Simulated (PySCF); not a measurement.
Mercaptomethyl radical, CH$_{2}$SH (an isomer of the methylthio radical CH$_{3}$S), doublet, at a GFN2-xTB geometry.

Here is a job for PySCF.
```python
from pyscf import gto, scf, dft

mol = gto.Mole()
mol.atom = '''
    C     0.081337    1.122037   -0.125507
    S    -0.072916   -0.562038    0.133098
    H     0.801812   -0.957823   -0.794812
    H    -0.532767    1.739243    0.497872
    H     0.409589    1.478970   -1.079581
'''
mol.basis = 'cc-pvtz'
mol.charge = 0
mol.spin = 1
mol.verbose = 4
mol.build()

mf = dft.UKS(mol)
mf.xc = 'tpss'
mf.kernel()
```

### Question
What nuclear repulsion energy does TPSS/cc-pVTZ (PySCF) give?

### Answer
51.0672 Eh

### Question
What total energy does TPSS/cc-pVTZ give?

### Answer
-438.1052 Eh

### Question
What <S^2> does TPSS/cc-pVTZ give?

### Answer
0.755

These values belong to the state on which the SCF converged, which isn't shown to be the lowest.
